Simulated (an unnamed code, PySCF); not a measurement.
C$_{4}$H$_{5}$Si (SMILES [C]1=C[SiH2]C=C1), doublet, geometry from GFN2-xTB, with bond 10-5 at 1.4 times its length. Base run: CASSCF(3,3)/6-31G in PySCF.

Input for PySCF:
```python
from pyscf import gto, scf, mcscf
import numpy

mol = gto.Mole()
mol.atom = '''
    C    -0.99234661    1.09496073   -0.35614038
    C     0.28554489    1.34087140   -0.23863688
    Si    1.12141884   -0.34667843    0.21898314
    C    -0.58504643   -1.15349629    0.16062675
    C    -1.51210849   -0.23220329   -0.15114814
    H     0.78242154    2.28301249   -0.36732801
    H     1.72118786   -0.30964898    1.55102984
    H     2.03428825   -0.79977890   -0.82830472
    H    -0.84488504   -2.18601106    0.33912658
    H    -2.99194776   -0.51593793   -0.28743474
'''
mol.basis = '6-31g'
mol.spin = 1
mol.verbose = 4
mol.build()

mf = scf.ROHF(mol)
mf.kernel()
mc = mcscf.CASSCF(mf, 3, 3)
mc.fix_spin_(ss=0.75)
mc.kernel()
occ = numpy.linalg.eigvalsh(mc.fcisolver.make_rdm1(mc.ci, mc.ncas, mc.nelecas))[::-1]
ss = mc.fcisolver.spin_square(mc.ci, mc.ncas, mc.nelecas)[0]
print('natural occupations', occ.round(4), ' <S^2>', round(ss, 4))
```

Programs used: unnamed code, PySCF; a row that names a program was run with it.

The base run was repeated with changes; each row names its change, and settings that it needs were set with it.

| change | ΔE vs base (mEh) | natural occupations | <S^2> of the state |
|---|---|---|---|
| base | 0.000 | 1.93 1.00 0.07 | 0.75 |
| active space = 7 electrons, 5 orbitals | -16.236 | 2.00 2.00 1.90 1.00 0.10 | 0.75 |
| orbitals = fixed (CASCI); correction = SC-NEVPT2 | -396.5 | 1.96 1.00 0.04 | 0.75 |
| code = unnamed | -16.025 | - | - |
| conv_tol = 1e-5 | 0.000 | 1.93 1.00 0.07 | 0.75 |
| fix_spin_ = off | 0.000 | 1.93 1.00 0.07 | 0.75 |
| orbitals = fixed (CASCI) | 7.483 | 1.96 1.00 0.04 | 0.75 |
| solver = newton | ___ | ___ | 0.75 |
| active space = 3 electrons, 4 orbitals | -19.095 | 1.90 1.00 0.10 0.00 | 0.75 |
| active space = 7 electrons, 7 orbitals | ___ | ___ | 0.75 |
| active space = 5 electrons, 7 orbitals | ___ | ___ | 0.75 |

Complete the blanks.


- solver = newton, ΔE vs base (mEh): -14.911
- solver = newton, natural occupations: 1.90 1.00 0.10
- active space = 7 electrons, 7 orbitals, ΔE vs base (mEh): -60.981
- active space = 7 electrons, 7 orbitals, natural occupations: 1.98 1.98 1.92 1.00 0.08 0.02 0.02
- active space = 5 electrons, 7 orbitals, ΔE vs base (mEh): -55.506
- active space = 5 electrons, 7 orbitals, natural occupations: 1.93 1.90 1.00 0.09 0.06 0.00 0.00

Active orbitals are taken around the Fermi level unless the row says otherwise; CASSCF can end in different local minima, and two programs can end on different orbitals. State-averaged rows give the lowest state.

Open shells are given as the SCF converged; they aren't shown to be the lowest states, and a large step between rows can be another state.
